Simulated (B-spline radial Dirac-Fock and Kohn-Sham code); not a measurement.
Conversion-electron coefficients: Np, 1000 keV

Z = 93 (neptunium), transition energy 1000 keV. Calculated with an atomic code on a B-spline grid, using a Dirac-Hartree-Slater potential of the neutral atom with a Latter tail (no hole, which puts coefficients of high multipoles low close above an edge), finite nucleus with surface currents. Subshells that would emit electrons below 1 keV are left out.

Input of the calculation (task.json; shells as n, l, electrons):

```json
{"items": [{
  "Z": 93,
  "q": 0,
  "cfg": [[1, 0, 2], [2, 0, 2], [2, 1, 6], [3, 0, 2], [3, 1, 6], [3, 2, 10], [4, 0, 2], [4, 1, 6], [4, 2, 10], [4, 3, 14], [5, 0, 2], [5, 1, 6], [5, 2, 10], [5, 3, 4], [6, 0, 2], [6, 1, 6], [6, 2, 1], [7, 0, 2]],
  "A": 237,
  "rrms": 5.7436,
  "do": "conversion",
  "gamma": [1000],
  "edges": {"K": 118669.0, "L1": 22427.0, "L2": 21600.0, "L3": 17610.0, "M1": 5739.0, "M2": 5366.0, "M3": 4435.0, "M4": 3849.0, "M5": 3664.0, "N1": 1501.0, "N2": 1328.0, "N3": 1085.0, "N4": 816.0, "N5": 771.0, "N6": 414.0, "N7": 403.0, "O1": 338.0, "O2": 274.0, "O3": 206.0, "O4": 109.0, "O5": 101.0}
}]}
```

Launch: `python xray2_run.py task.json out`

```
subshell  electron energy (keV)        E2        E4        E5        M3        M5
       K                 881.33   0.00881    0.0376    0.0689     0.131     0.355
      L1                 977.57   0.00148   0.00918    0.0202    0.0285     0.103
      L2                 978.40  0.000645    0.0107    0.0301   0.00595    0.0331
      L3                 982.39  0.000115   0.00100   0.00297   0.00143    0.0233
      M1                 994.26  0.000353   0.00235   0.00533   0.00709    0.0269
      M2                 994.63  0.000174   0.00298   0.00852   0.00164   0.00939
      M3                 995.57  3.27e-05  0.000293  0.000887  0.000426   0.00723
      M4                 996.15  3.71e-07  1.08e-05  7.33e-05  7.30e-06  0.000179
      M5                 996.34  2.29e-07  2.97e-06  1.26e-05  6.74e-07  5.28e-05
   total                           0.0118    0.0662     0.142     0.179     0.574
```

Question: For a pure M3 transition, what fraction of decays emits a photon?

Answer: 1/(1 + α) = 0.848 with the total α = 0.179; the total includes the outer subshells that are not listed.
